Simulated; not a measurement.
Reactions of C2H3F2NSi (`C=C=N[SiH](F)F`).

Program: an electronic-structure code. Geometries: PBE0-D4/def2-TZVP. ΔE: electronic, gas phase. CCSD(T)/CBS adds triple-zeta CCSD(T) − MP2 to the extrapolated MP2 energy (def2 sets, frozen cores). This one scheme is used for every species. Functionals use def2-TZVPP. Elements past krypton have def2 core potentials. For Br, Sb outer-core shells are correlated without core-valence functions, which leaves a few kJ/mol of doubt a bond. Scalar relativity is left out up to krypton. One conformer a species, not always the lowest. Close contacts that the SMILES don't draw, and that count in the energies: Br···B 2.28 Å in `BC(C)Br`.

```csv
reaction,MP2/CBS(def2) (kJ/mol),ωB97X-V (kJ/mol),CCSD(T)/CBS(def2) (kJ/mol)
`C=C=N[SiH](F)F` + `O[SiH3]` → `F[SiH](F)O[SiH3]` + `C=C=N`,-61,-64,-66
`C=C=N[SiH](F)F` + `N[SiH](O)O` → `O[SiH](O)N[SiH](F)F` + `C=C=N`,-4,-10,-9
`C=C=N[SiH](F)F` + `CC(C)[O][AlH2]` → `CC(C)O[SiH](F)F` + `C=C=[N][AlH2]`,-31,-29,-30
`C=C=N[SiH](F)F` + `BB(C)C` → `B[SiH](F)F` + `C=C=NB(C)C`,-21,-19,-21
`C=C=N[SiH](F)F` + `[BH2][AlH2]` → `F[SiH](F)[AlH2]` + `BN=C=C`,-58,-60,-60
`C=C=N[SiH](F)F` + `CC(=O)O` → `CC(=O)O[SiH](F)F` + `C=C=N`,-20,-23,-26
`C=C=N[SiH](F)F` + `BC(C)Br` → `F[SiH](F)Br` + `BC(C)N=C=C`,18,10,16
`C=C=N[SiH](F)F` + `CB(C)N` → `N[SiH](F)F` + `C=C=NB(C)C`,14,19,16
`C=C=N[SiH](F)F` + `CO[SiH2]S` → `CO[SiH2]S[SiH](F)F` + `C=C=N`,4,2,4
`C=C=N[SiH](F)F` + `[OH][SbH2]` → `O[SiH](F)F` + `C=C=[N][SbH2]`,-64,-55,-60
```

Largest T1 diagnostic: 0.017, for `BN=C=C`.

Wall times of runs on species here (5 to 15 atoms): PBE0-D4/def2-TZVPP single point (27 runs), 0.6 to 7.5 s each on 2 to 4 threads, plus one NVIDIA H100 GPU for 4 of the runs; PBE0-D4/def2-TZVP vibrational analysis (21 runs), 15 s to 4.1 min each on 2 to 4 threads, plus one NVIDIA H100 GPU for 2 of the runs. They ran on various AMD EPYC, Arm Neoverse and Intel Xeon processors (where recorded). Some hosts and some GPUs were shared, so the times are rough. The program was a development build.
